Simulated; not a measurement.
`O/C(=C\F)[SiH2]F` + H–F → `F[SiH2]F` + `O/C=C\F`  (ligand exchange at the Si–C bond)

Isolated molecules relaxed with PBE0-D4/def2-TZVP; ΔE leaves out vibrations. CCSD(T)/CBS adds triple-zeta CCSD(T) − MP2 to the extrapolated MP2 energy (def2 sets, frozen cores). This one scheme is used for every species. Double bonds are as drawn, so ΔE can hold a change between cis and trans. Functionals use def2-TZVPP. B3LYP here is the variant with VWN-RPA as its local correlation; programs differ in this. One conformer a species, not always the lowest.

`O/C(=C\F)[SiH2]F`:

```xyz
10

O    -1.056    0.402    1.335
C    -0.391    0.000    0.217
C    -0.958   -0.696   -0.762
F    -2.259   -1.041   -0.681
Si    1.403    0.492    0.135
F     1.975   -0.080   -1.247
H    -1.971    0.101    1.283
H    -0.466   -1.033   -1.663
H     1.552    1.965    0.134
H     2.171   -0.109    1.249
```

H–F:

Cartesian coordinates in Å:
```
F 0.167 0.030 0.428
H -0.167 -0.030 -0.428
```

`F[SiH2]F`:

```xyz
5

F    -0.063    0.781   -1.342
Si   -0.005    0.023    0.049
F     0.214   -1.520   -0.243
H     1.156    0.525    0.807
H    -1.302    0.192    0.729
```

`O/C=C\F`:

Z-matrix (Å, degrees):
```
C
C 1 1.324
O 1 1.348 2 125.6
H 1 1.081 2 120.5 3 -180.0
F 2 1.351 1 119.8 3 0.0
H 2 1.079 1 125.7 3 180.0
H 3 0.964 1 108.7 2 0.0
```

Problem. Is it downhill or uphill in electronic energy at CCSD(T)/CBS, and by how much? (An estimate is asked.)

Solution. The program gave: Downhill: ΔE = -146.1 kJ/mol.

Problem. What do these levels give: PBE-D4, B3LYP-D4, ωB97M-V, B3LYP, MP2/def2-TZVPP, CCSD/def2-TZVPP? (An estimate is asked.)

Solution. The calculation gave: PBE-D4 -135.8, B3LYP-D4 -148.2, ωB97M-V -148.5, B3LYP -157.6, MP2/def2-TZVPP -146.8, CCSD/def2-TZVPP -151.2 kJ/mol.

Largest T1 diagnostic among the species: 0.013.

In def2-TZVPP, CCSD(T) changes the Hartree–Fock value by +25.3 kJ/mol (the triples alone add +3.9 kJ/mol) and MP2 changes it by +25.7 kJ/mol. The D4 term adds +9.4 kJ/mol with B3LYP and +5.2 kJ/mol with PBE0; it sums over pairs of atoms, weighted by their polarisabilities, and B3LYP, whose exchange is more repulsive, gets the larger term.

Wall-clock times of runs on species here (2 to 10 atoms): PBE-D4/def2-TZVPP single point (4 runs), 0.2 to 2.1 s each; PBE0-D4/def2-TZVPP single point (4 runs), 0.15 to 2.4 s each; B97M-V/def2-TZVPP single point (3 runs), 0.45 to 7 s each; PBE0-D4/def2-TZVP vibrational analysis (3 runs), 1.2 to 61 s each; PBE0-D4/def2-TZVP relaxation (4 runs), 0.76 to 20 s each; CCSD(T)/def2-TZVPP single point (4 runs), 0.25 s to 3.1 min each. They ran on 2 to 4 threads of Arm Neoverse V1 or Arm Neoverse V2 (where recorded). Some hosts were shared, so the times are rough. The program was a development build.
